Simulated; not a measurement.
All-electron atom: Ra4+ in [Hg] 6p3 7p1 (not the ground configuration).

Method: Dirac Kohn-Sham, PBE, spin-unpolarised, spherical densities, finite nucleus; open shells fill j = l - 1/2 first; Fermi nuclear charge, rms radius 5.7211 fm; computed with a radial shooting solver on a logarithmic mesh with Libxc functionals.

Energy parts (hartree):
| part | energy |
|---|---|
| total | -25034.4649 |
| kinetic | 29956.0093 |
| electron-nucleus | -63868.9982 |
| Hartree | 9318.6507 |
| exchange-correlation | -440.1268 |

Orbitals (lengths in bohr, moments of r in powers of bohr; r(max) is where P^2 peaks; r(90%) holds 90 % of the orbital's charge):
\begin{tabular}{lrrrrrr}
orbital & occ. & eigenvalue (hartree) & <r^2> & r(max) & <r> & r(90%) \\ \hline
1s1/2 & 2 & -3819.831 & 0.0002965 & 0.008784 & 0.01457 & 0.0269 \\
2s1/2 & 2 & -702.6127 & 0.004399 & 0.05190 & 0.06046 & 0.0954 \\
2p1/2 & 2 & -677.0791 & 0.003056 & 0.03743 & 0.04921 & 0.0829 \\
2p3/2 & 4 & -564.0753 & 0.004227 & 0.04586 & 0.05890 & 0.0957 \\
3s1/2 & 2 & -175.4258 & 0.02844 & 0.1462 & 0.1572 & 0.232 \\
3p1/2 & 2 & -163.7195 & 0.02565 & 0.1357 & 0.1480 & 0.224 \\
3p3/2 & 4 & -137.9973 & 0.03185 & 0.1525 & 0.1655 & 0.248 \\
3d3/2 & 4 & -118.9658 & 0.02404 & 0.1177 & 0.1431 & 0.223 \\
3d5/2 & 6 & -113.6308 & 0.02571 & 0.1222 & 0.1484 & 0.229 \\
4s1/2 & 2 & -44.19854 & 0.1335 & 0.3265 & 0.3438 & 0.493 \\
4p1/2 & 2 & -38.97708 & 0.1340 & 0.3229 & 0.3429 & 0.497 \\
4p3/2 & 4 & -32.42840 & 0.1628 & 0.3561 & 0.3785 & 0.547 \\
4d3/2 & 4 & -23.97423 & 0.1646 & 0.3450 & 0.3778 & 0.561 \\
4d5/2 & 6 & -22.75738 & 0.1741 & 0.3547 & 0.3888 & 0.576 \\
4f5/2 & 6 & -11.69226 & 0.1747 & 0.3059 & 0.3849 & 0.601 \\
4f7/2 & 8 & -11.38963 & 0.1797 & 0.3102 & 0.3905 & 0.610 \\
5s1/2 & 2 & -10.39926 & 0.5995 & 0.6898 & 0.7322 & 1.04 \\
5p1/2 & 2 & -8.45347 & 0.6617 & 0.7140 & 0.7674 & 1.10 \\
5p3/2 & 4 & -7.01396 & 0.8074 & 0.7864 & 0.8480 & 1.21 \\
5d3/2 & 4 & -4.17642 & 1.076 & 0.8666 & 0.9729 & 1.42 \\
5d5/2 & 6 & -3.97004 & 1.142 & 0.8915 & 1.002 & 1.47 \\
6s1/2 & 2 & -2.70145 & 2.881 & 1.494 & 1.609 & 2.27 \\
6p1/2 & 2 & -2.14114 & 3.535 & 1.632 & 1.780 & 2.53 \\
6p3/2 & 1 & -1.88260 & 4.290 & 1.802 & 1.962 & 2.78 \\
7p1/2 & 1 & -0.91056 & 14.94 & 3.556 & 3.674 & 5.11 \\
7p3/2 & 0 & -0.84212 & 17.17 & 3.834 & 3.938 & 5.47 \\
\end{tabular}

The highest occupied level is 7p1/2 at -24.778 eV. The density falls to 0.001 e/bohr^3 at r = 4.53 bohr. The electron density at the nucleus is 4.434e+06 e/bohr^3. Summed over all electrons, <r^2> = 54.87 bohr^2, which gives a Langevin (diamagnetic) susceptibility term of -43.5 x 10^-6 cm^3/mol.

Time and hardware: the run behind this needed 0.2 s on one thread (processor not recorded).
